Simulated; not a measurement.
The numbers below are computed, except where a source is named.
Species: No. Configuration: [Rn] 5f14 7s2. Code: a radial shooting solver on a logarithmic mesh with Libxc functionals. Model: Dirac Kohn-Sham, RPBE, spin-unpolarised, spherical densities, finite nucleus; Fermi nuclear charge, rms radius 5.9 fm (estimated from 0.836 A^(1/3) + 0.57 fm).

X-ray form factor f0, the Fourier transform of the density (f0(0) = 102):

sin(theta)/lambda (1/angstrom)  f0 (electrons)
0.05                                   100.521
0.1                                     96.935
0.15                                    92.468
0.2                                     87.668
0.25                                    82.768
0.3                                     77.961
0.4                                     69.177
0.5                                     61.846
0.6                                     55.848
0.8                                     46.743
1                                       40.134
1.25                                    33.889
1.5                                     28.872
2                                       21.146

Time and hardware: the run behind this took 0.2 s of wall time on one thread (processor not recorded).
